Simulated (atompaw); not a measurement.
## Lr: PAW (atompaw) pseudisation with PBEsol, scalar-relativistic reference atom.

```
Element                 : Lr
Generator               : atompaw 4.2.0.5
Type                    : PAW
Functional              : PBEsol
Relativity              : scalar-relativistic
Frozen core             : [Xe] 4f14 5d10
Valence charge          : 25
Reference configuration : 5f14 6s2 6p6 6d0 7s2 7p0.5 (charge +0.5)
Partial waves           : 6s (bound): rc 1.40 bohr; 7s (bound): rc 2.35 bohr; 6p (bound): rc 2.50 bohr; 7p (bound): rc 3.00 bohr; 6d (bound, empty): rc 3.00 bohr; 6d channel at 0.55 Ry: rc 3.00 bohr; 5f (bound): rc 0.40 bohr; 5f channel at -0.55 Ry: rc 0.40 bohr
Local potential         : bessel scheme, radius 2.05 bohr
Core correction         : smooth core density matched at 1.90 bohr
Augmentation charge     : sinc compensation charge, radius 2.80 bohr; PAW radius 3.00 bohr; waves and projectors: custom rrkj gramschmidtortho
```

(1) Is the overlap operator S = 1 + Σ q|β⟩⟨β| positive definite (Bessel basis up to 400 Ry)?

A Bessel basis up to 400 Ry misses an occupied level by 1.25 Ry, so cutoffs and ghosts were not judged.

Results:

(1) Yes: its lowest eigenvalue is 0.43 (s channel).

The atompaw run behind this took 16 s (wall time) on one thread (processor not recorded).
